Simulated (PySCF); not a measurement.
Isomers of H7FSi3. Gas-phase values, no solvent. One relaxed conformer stands for each flexible species; it need not be the lowest. Strings in code marks are SMILES.

Quantity: vertical ionisation energy (energy after one electron is removed minus that of the parent at the parent's geometry), in eV.

Level 1: B3LYP-D3(BJ)/def2-TZVP // PBE0-D4/def2-TZVP (PySCF)
Level 2: PBE-D3(BJ)/def2-TZVP // PBE0-D4/def2-TZVP (PySCF)
Level 3: B3LYP/6-31G* // PBE0-D4/def2-TZVP (PySCF)
Level 4: SVWN5/6-31G* // PBE0-D4/def2-TZVP (PySCF)

```
species                                         level 1  level 2  level 3  level 4
----------------------------------------------  -------  -------  -------  -------
`F[SiH2][SiH2][SiH3]` (F–Si–Si–Si torsion 53°)     9.93     9.67     9.87     9.69
`F[SiH]([SiH3])[SiH3]`                             9.77     9.52     9.71     9.55
```
